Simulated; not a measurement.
Reactions of C2H7AlSe, SMILES `[CH3][Al]([CH3])[SeH]`.

Calculated with an electronic-structure code (gas phase, PBE0-D4/def2-TZVP geometries, no zero-point term in ΔE). CBS: MP2 limit from def2 TZ/QZ plus the TZ coupled-cluster correction, frozen cores. This one scheme is used for every species, atoms too. DFT in def2-TZVPP. Open shells (•) are unrestricted, without spin–orbit coupling. Spin–orbit coupling would lower the free atoms: a little for Al, C; clearly for Se. For Ga, Se outer-core shells are correlated without core-valence functions, so the limit isn't a true one: a few kJ/mol of doubt a bond, and 10 to 20 or more in all where bonds break to atoms. Scalar relativity is left out up to krypton. Each species was taken in one conformer, which may not be the lowest.

```csv
reaction,B2PLYP (kJ/mol),ωB97X-V (kJ/mol),CCSD/CBS(def2) (kJ/mol),MP2/CBS(def2) (kJ/mol)
`[CH3][Al]([CH3])[SeH]` + HCl → `[CH3][Al]([CH3])[Cl]` + H₂Se,-48,-48,-44,-42
`[CH3][Al]([CH3])[SeH]` + H₂ → H₂Se + `[CH3][AlH][CH3]`,111,110,115,130
`[CH3][Al]([CH3])[SeH]` + `CSC(C)C` → `CC(C)[S][Al]([CH3])[CH3]` + `C[SeH]`,13,15,16,15
`[CH3][Al]([CH3])[SeH]` + `BC[SiH](C)F` → `B[CH2][Al]([CH3])[CH3]` + `C[SiH](F)[SeH]`,45,46,48,45
`[CH3][Al]([CH3])[SeH]` → `[CH3][Al][SeH]`• + `[CH3]`•,341,362,351,369
`[CH3][Al]([CH3])[SeH]` + `C=N[SiH](O)[GaH2]` → `C=[N][Al]([CH3])[SeH]` + `C[SiH](O)[GaH2]`,-25,-24,-23,-22
`[CH3][Al]([CH3])[SeH]` + `CC(C)S` → `CC(C)[S][Al]([CH3])[CH3]` + H₂Se,17,14,18,15
`[CH3][Al]([CH3])[SeH]` + `[CH3][Al-]1([OH])[O]C=CC=[O+]1` → `[CH3][Al-]1([CH3])[O]C=CC=[O+]1` + `[CH3][Al]([OH])[SeH]`,4,3,5,4
`[CH3][Al]([CH3])[SeH]` → Al• + 2 C• + 7 H• + Se•,3748,3799,3759,3823
```

Q: Give the CCSD(T)/CBS values in the same order. (Best estimate.)

A: The calculation gave: -43, 119, 15, 45, 358, -21, 15, 5, 3803 kJ/mol.

Largest T1 diagnostic: 0.018, for Al•.

Wall times of runs on species here (2 to 20 atoms): PBE0-D4/def2-TZVPP single point (21 runs), 0.05 to 13 s each on 2 to 4 threads, plus one NVIDIA H100 GPU for 3 of the runs; PBE0-D4/def2-TZVP vibrational analysis (16 runs), 0.15 s to 4.6 min each on 2 to 4 threads, plus one NVIDIA H100 GPU for 2 of the runs. They ran on various AMD EPYC, Arm Neoverse and Intel Xeon processors (where recorded). Some hosts and some GPUs were shared with other jobs. The program was a development build.
